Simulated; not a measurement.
Reaction (ligand exchange at a B–O bond): `OCOB[SeH]` + H–F → `FB[SeH]` + `OCO`

Calculated with an electronic-structure code (gas phase, PBE0-D4/def2-TZVP geometries, no zero-point term in ΔE). CCSD(T)/CBS adds triple-zeta CCSD(T) − MP2 to the extrapolated MP2 energy (def2 sets, frozen cores). This one scheme is used for every species. For Se outer-core shells are correlated without core-valence functions, which leaves a few kJ/mol of doubt a bond. Scalar relativity is left out up to krypton. One conformer a species, not always the lowest.

```csv
species,HF/def2-TZVPP energy (Eh)
`OCOB[SeH]`,-2615.18208
H–F,-100.06520
`FB[SeH]`,-2525.26099
`OCO`,-189.99837
```

Task: Work out ΔE.

Result: ΔE = (-2525.26099) + (-189.99837) − (-2615.18208) − (-100.06520) = -0.01208 Eh = -0.33 eV. CCSD(T)/CBS gives -0.12 eV.

Largest T1 diagnostic among the species: 0.012.

The D4 term adds +0.10 eV with B3LYP and +0.05 eV with PBE0; it sums over pairs of atoms, weighted by their polarisabilities, and B3LYP, whose exchange is more repulsive, gets the larger term. In def2-TZVPP, CCSD(T) changes the Hartree–Fock value by +0.18 eV (the triples alone add +0.03 eV) and MP2 changes it by +0.22 eV.

B3LYP here is the variant with VWN-RPA as its local correlation; programs differ in this.

Wall times of runs on species here (2 to 10 atoms): PBE0-D4/def2-TZVPP single point (4 runs), 0.15 to 1.8 s each on 2 to 4 threads; PBE0-D4/def2-TZVP vibrational analysis (2 runs), 1.2 to 41 s each on 2 threads. They ran on AMD EPYC 7R13 or Intel Xeon Platinum 8559C (where recorded). Some hosts were shared, and the program was a development build.
